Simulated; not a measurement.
One start relaxed at several levels (unnamed code in def2-TZVP; PBE unrestricted, r2SCAN unrestricted, B3LYP (VWN5) unrestricted, PBE0 unrestricted): [GeH3O3]+, multiplicity 1.

```xyz
7

O     -1.2986    -1.0157    -0.7017
Ge    -0.0522    -0.1486    -0.0608
O     -0.2610     1.5212     0.1458
O      1.2813    -1.0888     0.3578
H     -2.1284    -0.6430    -0.9236
H      0.3558     2.1337     0.4897
H      2.1030    -0.7589     0.6929
```
Charge +1, spin multiplicity 1.

Bonds are judged by distance (1.2 times the sum of covalent radii, 1.32 for bridging hydrogen, 1.5 where pieces are held stiffly; atoms across a flat four-ring of two O, N, S or halogen bridges, and doubly bridged s-block atoms, are not joined).

```json
[
 {"level": "PBE", "first stationary point": "minimum", "lowering from it (kcal/mol)": "0.0", "final structure": "same bonds, trigonal planar", "point group": "Cs", "Ge–O bonds (Å)": "1.714 to 1.729", "O–H bonds (Å)": "0.980 to 0.982", "lowest mode (cm⁻¹)": "184", "rough cost (core-s, shared machine)": "200"},
 {"level": "r2SCAN", "first stationary point": "minimum", "lowering from it (kcal/mol)": "0.0", "final structure": "same bonds, trigonal planar", "point group": "Cs", "Ge–O bonds (Å)": "1.693 to 1.706", "O–H bonds (Å)": "0.971 to 0.972", "lowest mode (cm⁻¹)": "195", "rough cost (core-s, shared machine)": "300"},
 {"level": "B3LYP (VWN5)", "first stationary point": "minimum", "lowering from it (kcal/mol)": "0.0", "final structure": "same bonds, trigonal planar", "point group": "Cs", "Ge–O bonds (Å)": "1.699 to 1.712", "O–H bonds (Å)": "0.971 to 0.972", "lowest mode (cm⁻¹)": "199", "rough cost (core-s, shared machine)": "400"},
 {"level": "PBE0", "first stationary point": "minimum", "lowering from it (kcal/mol)": "0.0", "final structure": "same bonds, trigonal planar", "point group": "Cs", "Ge–O bonds (Å)": "1.689 to 1.701", "O–H bonds (Å)": "0.967 to 0.969", "lowest mode (cm⁻¹)": "209", "rough cost (core-s, shared machine)": "400"}
]
```

No other multiplicity that converged ends lower. At the end point <S²> = 0.00.
